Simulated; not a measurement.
Species: Ru IV. Configuration: [Ar] 3d10 4s2 4p4 4d5 5p2 (not the ground configuration). Method: Dirac Kohn-Sham, LDA (Slater exchange, Perdew-Wang correlation), spin-unpolarised, spherical densities, finite nucleus; open shells fill j = l - 1/2 first; Fermi nuclear charge, rms radius 4.4809 fm; computed with a radial shooting solver on a logarithmic mesh with Libxc functionals.

X-ray form factor f0, the Fourier transform of the density (f0(0) = 41):

sin(theta)/lambda (1/angstrom)  f0 (electrons)
0.05                                    40.345
0.1                                     38.615
0.15                                    36.328
0.2                                     33.934
0.25                                    31.658
0.3                                     29.559
0.4                                     25.885
0.5                                     22.897
0.6                                     20.520
0.8                                     16.893
1                                       13.921
1.25                                    10.810
1.5                                      8.530
2                                        6.119

Run time: the calculation behind this took 0.25 s on one thread (processor not recorded).
